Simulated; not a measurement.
Reactions of `O=C[SiH2]CS`.

Gas-phase electronic energies from the program, PBE0-D4/def2-TZVP geometries. CBS: MP2 limit from def2 TZ/QZ plus the TZ coupled-cluster correction, frozen cores. This one scheme is used for every species. DFT in def2-TZVPP. For Br outer-core shells are correlated without core-valence functions, which leaves a few kJ/mol of doubt a bond. Scalar relativity is left out up to krypton. One conformer a species, not always the lowest.

```json
{"reaction": "`O=C[SiH2]CS` + `SS` → `SC[SiH2]SS` + `C=O`", "HF/CBS(def2) (kJ/mol)": "-72", "ωB97X-V (kJ/mol)": "-66", "r2SCAN-D4 (kJ/mol)": "-67", "PBE0-D4 (kJ/mol)": "-69", "CCSD(T)/CBS(def2) (kJ/mol)": "-71"}
{"reaction": "`O=C[SiH2]CS` → `C[Si]1(S)CO1`", "HF/CBS(def2) (kJ/mol)": "-140", "ωB97X-V (kJ/mol)": "-162", "r2SCAN-D4 (kJ/mol)": "-177", "PBE0-D4 (kJ/mol)": "-170", "CCSD(T)/CBS(def2) (kJ/mol)": "-165"}
{"reaction": "`O=C[SiH2]CS` + `C[SiH](S)Cl` → `O=C[SiH2]Cl` + `C[SiH](S)CS`", "HF/CBS(def2) (kJ/mol)": "6", "ωB97X-V (kJ/mol)": "11", "r2SCAN-D4 (kJ/mol)": "11", "PBE0-D4 (kJ/mol)": "11", "CCSD(T)/CBS(def2) (kJ/mol)": "9"}
{"reaction": "`O=C[SiH2]CS` + `[OH][Zn][SiH3]` → `O=C[SiH2][Zn][OH]` + `[SiH3]CS`", "HF/CBS(def2) (kJ/mol)": "-5", "ωB97X-V (kJ/mol)": "2", "r2SCAN-D4 (kJ/mol)": "3", "PBE0-D4 (kJ/mol)": "2", "CCSD(T)/CBS(def2) (kJ/mol)": "2"}
{"reaction": "`O=C[SiH2]CS` + H–F → `O=C[SiH2]F` + CH₃SH", "HF/CBS(def2) (kJ/mol)": "-163", "ωB97X-V (kJ/mol)": "-129", "r2SCAN-D4 (kJ/mol)": "-128", "PBE0-D4 (kJ/mol)": "-116", "CCSD(T)/CBS(def2) (kJ/mol)": "-123"}
{"reaction": "`O=C[SiH2]CS` + `O[Si](F)(Cl)Br` → `O=C[SiH2]Br` + `O[Si](F)(Cl)CS`", "HF/CBS(def2) (kJ/mol)": "-19", "ωB97X-V (kJ/mol)": "-13", "r2SCAN-D4 (kJ/mol)": "-12", "PBE0-D4 (kJ/mol)": "-13", "CCSD(T)/CBS(def2) (kJ/mol)": "-12"}
{"reaction": "`O=C[SiH2]CS` → `O=CCS` + `[SiH2]`", "HF/CBS(def2) (kJ/mol)": "200", "ωB97X-V (kJ/mol)": "233", "r2SCAN-D4 (kJ/mol)": "241", "PBE0-D4 (kJ/mol)": "234", "CCSD(T)/CBS(def2) (kJ/mol)": "227"}
{"reaction": "`O=C[SiH2]CS` + HCl → `O=C[SiH2]Cl` + CH₃SH", "HF/CBS(def2) (kJ/mol)": "-115", "ωB97X-V (kJ/mol)": "-94", "r2SCAN-D4 (kJ/mol)": "-94", "PBE0-D4 (kJ/mol)": "-91", "CCSD(T)/CBS(def2) (kJ/mol)": "-91"}
{"reaction": "`O=C[SiH2]CS` → `S[SiH]1CCO1`", "HF/CBS(def2) (kJ/mol)": "-197", "ωB97X-V (kJ/mol)": "-207", "r2SCAN-D4 (kJ/mol)": "-209", "PBE0-D4 (kJ/mol)": "-211", "CCSD(T)/CBS(def2) (kJ/mol)": "-206"}
{"reaction": "`O=C[SiH2]CS` → `COC([SiH3])=S`", "HF/CBS(def2) (kJ/mol)": "58", "ωB97X-V (kJ/mol)": "49", "r2SCAN-D4 (kJ/mol)": "33", "PBE0-D4 (kJ/mol)": "41", "CCSD(T)/CBS(def2) (kJ/mol)": "45"}
```

Largest T1 diagnostic: 0.017, for `O=C[SiH2][Zn][OH]`.

Wall times of runs on species here (2 to 13 atoms): PBE0-D4/def2-TZVPP single point (22 runs), 0.15 to 5.5 s each; r2SCAN-D4/def2-TZVPP single point (22 runs), 0.5 to 7.5 s each; wB97X-V/def2-TZVPP single point (22 runs), 0.4 to 12 s each; PBE0-D4/def2-TZVP relaxation (22 runs), 0.65 to 75 s each; CCSD(T)/def2-TZVPP single point (20 runs), 0.25 s to 5.3 min each; PBE0-D4/def2-TZVP vibrational analysis (15 runs), 0.9 s to 2.5 min each. They ran on 2 to 4 threads of various AMD EPYC, Arm Neoverse and Intel Xeon processors (where recorded). Some hosts were shared with other jobs. The program was a development build.
